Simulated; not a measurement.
A set of 12 reactions (group exchange), with CCSD(T)/CBS values in kJ/mol:

```tsv
reaction	ΔE
`CCCCN` + `C#CCC` → `CCC#CCCC` + CH₃NH₂	-13.2
`BN[SiH2]NC` + `C=C` → `BN[SiH2]C=C` + CH₃NH₂	58.9
`C[NH][GeH2][OH]` + `C#CCS` → `C#[C][GeH2][OH]` + `CNCS`	35.1
`F[SiH2][NH][AlH2]` + GeH₄ → `[AlH2][NH][SiH2][GeH3]` + H–F	138.8
`C=C=C(O)[SiH3]` + `OCO` → `OC(O)[SiH3]` + `C=C=CO`	34.2
`C[Si](C)(O)[SiH3]` + `NC(N)=O` → `C[Si](N)(O)[SiH3]` + `CC(N)=O`	-38.9
`[PH2][Al]1[BH][CH2]1` + `OC/N=C\F` → `O[CH2][Al]1[BH][CH2]1` + `F/C=N/P`	75.0
`CNB(Cl)Cl` + `[CH3][GeH]([Cl])[SeH]` → `[CH3][Ge]([CH3])([Cl])[SeH]` + `NB(Cl)Cl`	-75.3
`F[Si](F)(F)BCl` + `CNC=N` → `N=CNBCl` + `C[Si](F)(F)F`	-222.7
`BCB(C)Cl` + `OB[SiH3]` → `BC[SiH2]BO` + `CBCl`	7.2
`NC([SiH3])[SeH]` + `C[O][GaH2]` → `C[O][GaH][SeH]` + `NC[SiH3]`	-152.1
`F[Si](F)(F)BCl` + `CCSC` → `CSBCl` + `CC[Si](F)(F)F`	-165.3
```

Gas-phase electronic energies from the program, PBE0-D4/def2-TZVP geometries. CCSD(T)/CBS adds triple-zeta CCSD(T) − MP2 to the extrapolated MP2 energy (def2 sets, frozen cores). This one scheme is used for every species. Double bonds are as drawn, so ΔE can hold a change between cis and trans. DFT in def2-TZVPP. B3LYP here is the variant with VWN-RPA as its local correlation; programs differ in this. For Ga, Ge, Se outer-core shells are correlated without core-valence functions, which leaves a few kJ/mol of doubt a bond. Scalar relativity is left out up to krypton. Each species was taken in one conformer, which may not be the lowest. Close contacts that the SMILES don't draw, and that count in the energies: H···Al 1.98 Å in `[PH2][Al]1[BH][CH2]1`; H···Al 1.99 Å in `O[CH2][Al]1[BH][CH2]1`.

Task: Give the mean, mean absolute and largest difference (level minus CCSD(T)/CBS, kJ/mol) for: r2SCAN-D4, PBE0-D4, B3LYP-D4, ωB97M-V, B2PLYP, PBE, r2SCAN, B3LYP, HF/def2-TZVPP, MP2/def2-TZVPP, HF/def2-QZVPP, SCS-MP2/def2-QZVPP, HF/CBS(def2), MP2/CBS(def2). (An estimate is asked.)

Result: Computed: 
| level | mean | mean absolute | largest |
| --- | --- | --- | --- |
| r2SCAN-D4 | 0.1 | 3.2 | 9.3 |
| PBE0-D4 | 0.4 | 4.8 | -11.4 |
| B3LYP-D4 | 1.4 | 3.6 | -6.0 |
| ωB97M-V | 0.0 | 3.2 | 8.5 |
| B2PLYP | 0.7 | 3.0 | 12.1 |
| PBE | 0.8 | 6.6 | 15.5 |
| r2SCAN | 0.1 | 3.5 | -9.2 |
| B3LYP | 1.3 | 4.6 | 12.7 |
| HF/def2-TZVPP | 2.8 | 8.2 | 34.8 |
| MP2/def2-TZVPP | -1.0 | 3.4 | -8.6 |
| HF/def2-QZVPP | 3.2 | 8.6 | 37.8 |
| SCS-MP2/def2-QZVPP | 0.5 | 2.9 | 11.6 |
| HF/CBS(def2) | 3.2 | 8.7 | 38.3 |
| MP2/CBS(def2) | -1.5 | 3.4 | -7.7 |

The largest T1 diagnostic in the set is 0.015, for `C[O][GaH2]` (customary mark 0.02).

CCSD(T)/CBS is a level of theory with its own doubt, and the functionals carry their triple-zeta basis error, so these figures describe this set and don't rank the functionals.

Wall times of runs on species here (2 to 19 atoms): PBE0-D4/def2-TZVPP single point (46 runs), 0.15 to 19 s each on 2 to 4 threads, plus one NVIDIA H100 GPU for 3 of the runs; CCSD(T)/def2-QZVPP single point (4 runs), 0.75 to 33 s each on 2 threads, plus one NVIDIA H100 GPU for 2 of the runs; MP2/def2-QZVPP single point (42 runs), 4.9 to 52 s each on 2 to 4 threads, plus one NVIDIA H100 GPU for 4 of the runs; PBE0-D4/def2-TZVP vibrational analysis (33 runs), 1.2 s to 5 min each on 2 to 4 threads. They ran on various AMD EPYC, Arm Neoverse and Intel Xeon processors (where recorded). Some hosts and some GPUs were shared with other jobs. The program was a development build.
